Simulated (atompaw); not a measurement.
Varying the PAW (atompaw) potential for La

Base potential:

lanthanum, PAW, made with atompaw 4.2.0.5 (LDA (PW92), scalar-relativistic). Core [Xe], reference 4f0 5d1 6s1.75 6p0 (charge +0.25). Waves: 6s (bound); 6s channel at 0.7 Ry; 6p (bound, empty); 6p channel at 1.35 Ry; 5d (bound); 5d channel at 4.7 Ry; 4f (bound, empty); 4f channel at 0.3 Ry. Local part: troulliermartins scheme with l = 4 at 1 Ry, radius 2.80 bohr. Core correction: smooth core density matched at 2.50 bohr. Augmentation charge: sinc compensation charge, radius 2.85 bohr; PAW radius 3.00 bohr; waves and projectors: bloechl.

All-electron outer shells of the reference configuration (LDA (PW92), scalar-relativistic, ld1.x):

```
shell  level (eV)  outermost node (bohr)  outermost maximum (bohr)
   5s      -40.44                   0.77                      1.41
   5p      -23.85                   0.83                      1.58
   4f       -5.96                      –                      0.75
   6s       -4.95                   1.86                      3.69
   5d       -4.49                   0.95                      2.24
   6p       -2.39                   2.20                      4.80
```

Cutoffs, loose and tight: the cutoffs (Ry, on a coarse ladder) from which the occupation-weighted sum of valence levels, in a spherical-Bessel basis at the reference potential, stays within 10 and 1 mRy of its value at 400 Ry. They see the waves, projectors and local potential, not the compensation charge or the core. A dash means not determined.

For the base: The cutoffs count occupied waves only; the empty 4f level needs 25 Ry at the loose tolerance.

A true bound ghost makes a file unfit for plane-wave use even where its test errors are small: the radial tests pick states by their node count and pass the ghost by.

| change | outcome | cutoff, loose | cutoff, tight | bound ghosts |
| --- | --- | --- | --- | --- |
| base | generated | 12 Ry | 18 Ry | s, p |
| wave 5d channel at 4.7 Ry becomes 5d channel at -0.2 Ry | failed: atompaw: The overlap operator has at least one negative eigenvalue! | – | – | – |
| wave 5d channel at 4.7 Ry becomes 5d channel at -0.07 Ry | generated | 10 Ry | 18 Ry | s, p |
| wave 5d channel at 4.7 Ry becomes 5d channel at 0.17 Ry | generated | 10 Ry | 18 Ry | s, p |
| wave 5d channel at 4.7 Ry becomes 5d channel at 0.44 Ry | failed: atompaw: terminating projector 1000 | – | – | – |
| wave 5d channel at 4.7 Ry becomes 5d channel at 1.18 Ry | generated | 12 Ry | 18 Ry | s, p |
| wave 5d channel at 4.7 Ry becomes 5d channel at 2.37 Ry | generated | 12 Ry | 18 Ry | s, p |
| wave 5d channel at 4.7 Ry becomes 5d channel at 4.97 Ry | generated | 12 Ry | 18 Ry | s, p |
| wave 5d channel at 4.7 Ry becomes 5d channel at 7.98 Ry | generated | 15 Ry | 18 Ry | s, p |

Run times: 9 timed runs behind this (2 unconverged or failed) lasted 15 to 20 s of wall time each (median 17 s), on one thread (processor not recorded).
